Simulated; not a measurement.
Consider the ligand exchange at the Al–C bond: `CC[CH2][AlH2]` + `[CH3][SbH][SH]` → `[CH3][SbH][S][AlH2]` + `CCC`.

Computed with an electronic-structure code on PBE0-D4/def2-TZVP structures; ΔE is electronic, products minus reactants. CCSD(T)/CBS is the MP2 limit (def2-TZVPP, def2-QZVPP) plus CCSD(T) − MP2 in def2-TZVPP, frozen cores. DFT in def2-TZVPP. Elements past krypton have def2 core potentials. For Sb outer-core shells are correlated without core-valence functions, which leaves a few kJ/mol of doubt a bond. Each species was taken in one conformer, which may not be the lowest.

`CC[CH2][AlH2]`:

Z-matrix (Å, degrees):
```
C
C 1 1.521
H 1 1.094 2 110.9
H 1 1.093 2 111.8 3 120.4
H 1 1.094 2 110.9 3 -119.2
C 2 1.528 1 113.4 3 59.6
H 2 1.096 1 109.2 3 -63.1
H 2 1.096 1 109.2 3 -177.7
Al 6 1.957 2 117.0 1 -179.9
H 6 1.100 2 110.0 1 57.0
H 6 1.100 2 110.0 1 -56.8
H 9 1.591 6 119.9 2 179.8
H 9 1.592 6 120.9 2 -0.2
```

`[CH3][SbH][SH]`:

Z-matrix (Å, degrees):
```
C
Sb 1 2.155
H 1 1.089 2 110.7
H 1 1.090 2 108.5 3 120.4
H 1 1.092 2 108.9 3 -120.6
S 2 2.429 1 97.3 3 -49.3
H 2 1.715 1 93.2 3 46.7
H 6 1.343 2 96.2 1 49.8
```

`[CH3][SbH][S][AlH2]`:

Cartesian coordinates in Å:
```
C -1.519 1.079 -0.818
Sb -1.027 -0.345 0.723
S 1.307 0.338 0.926
Al 2.288 -1.492 0.292
H -1.143 0.709 -1.771
H -2.604 1.182 -0.874
H -1.066 2.043 -0.591
H -1.514 0.714 1.981
H 3.869 -1.495 0.284
H 1.410 -2.733 -0.153
```

`CCC`:

```xyz
11

C    -1.001   -0.546    0.593
C    -0.004    0.553    0.267
C     1.004    0.136   -0.791
H    -0.492   -1.440    0.966
H    -1.567   -0.839   -0.296
H    -1.718   -0.229    1.354
H    -0.542    1.445   -0.072
H     0.525    0.849    1.179
H     1.712    0.938   -1.012
H     0.504   -0.134   -1.725
H     1.579   -0.735   -0.463
```

Question: Is it downhill or uphill in electronic energy at CCSD(T)/CBS, and by how much? (An estimate is asked.)

Answer: the program gave: Downhill: ΔE = -147.4 kJ/mol.

Question: What do these levels give: LDA (SPW92), PBE-QIDH, revPBE, r2SCANh, LC-ωPBE, HF/def2-SVP, CCSD(T)/def2-SVP, MP2/def2-TZVPP, SCS-MP2/def2-TZVPP, CCSD/def2-TZVPP, MP2/def2-QZVPP, HF/CBS(def2)? (Best estimate.)

Answer: The calculation gave: LDA (SPW92) -140.0, PBE-QIDH -148.7, revPBE -141.2, r2SCANh -147.7, LC-ωPBE -140.6, HF/def2-SVP -149.0, CCSD(T)/def2-SVP -147.3, MP2/def2-TZVPP -150.4, SCS-MP2/def2-TZVPP -147.5, CCSD/def2-TZVPP -143.6, MP2/def2-QZVPP -151.6, HF/CBS(def2) -146.8 kJ/mol.

Largest T1 diagnostic among the species: 0.013.

From BLYP to BHLYP (50 % exact exchange), in def2-TZVPP and without D4, ΔE moves by −5.7 kJ/mol. Leaving LDA and LC-ωPBE aside and taking each functional with its dispersion term where it has one, the values, not all of them listed here, spread over 8.2 kJ/mol, from PBE-QIDH to CAM-B3LYP-D4.

Wall times of runs on species here (8 to 13 atoms): LC-wPBE/def2-TZVPP single point (3 runs), 1.8 to 3.1 s each; CCSD(T)/def2-SVP single point (4 runs), 2.1 to 5.5 s each; CAM-B3LYP-D4/def2-TZVPP single point (4 runs), 2.3 to 3.9 s each; MP2/def2-QZVPP single point (4 runs), 15 to 22 s each; PBE0-D4/def2-TZVP relaxation (4 runs), 12 to 88 s each; PBE0-D4/def2-TZVP vibrational analysis (4 runs), 1.7 to 2.7 min each. They ran on 2 to 4 threads of Arm Neoverse V1 or Intel Xeon Platinum 8488C (where recorded). Some hosts were shared with other jobs. The program was a development build.
